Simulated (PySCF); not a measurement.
Ga2(mu-H)2(F)4 (F₄Ga₂H₂), SMILES [F][GaH][F].[F][GaH][F] (of the two monomers; the molecule is their bridged dimer), neutral, multiplicity 1.

Coordinates come from a TPSSh-D3(BJ)/def2-SVP optimisation. The isomer is the one that the SMILES or the coordinates give; other isomers of the formula were not compared.

Two levels are set side by side: TDDFT-PBE/def2-SVPD (PySCF) and TDDFT-M06-2X/def2-SVPD (PySCF). Vertical, same geometry. The lowest singlet is HOMO→LUMO 88 % with PBE and HOMO→LUMO 85 % with the other functional; states are paired by order. Differences are taken from unrounded values.

| quantity | TDDFT-PBE |
|---|---|
| lowest singlet excitation (eV) | 7.11 |
| lowest triplet excitation (TDA) (eV) | 6.55 |
| first bright state (f over 0.05) (eV) | 7.11 |
| its oscillator strength | 0.12 |

**Question.** These are the TDDFT-PBE values. What does TDDFT-M06-2X give? (Estimate from the structure and the level; the computed values follow.)

**Answer.** 
| quantity | TDDFT-M06-2X | TDDFT-PBE minus TDDFT-M06-2X |
|---|---|---|
| lowest singlet excitation (eV) | 8.68 | -1.58 |
| lowest triplet excitation (TDA) (eV) | 7.76 | -1.22 |
| first bright state (f over 0.05) (eV) | 9.09 | -1.99 |
| its oscillator strength | 0.19 | -0.07 |

A lower first singlet is the usual sign of a functional without exact exchange. Differences between two approximate levels are no errors against the true value.

Rough cost on one machine, each run with all the roots and properties that it gave: TDDFT-M06-2X against TDDFT-PBE about 20 times.
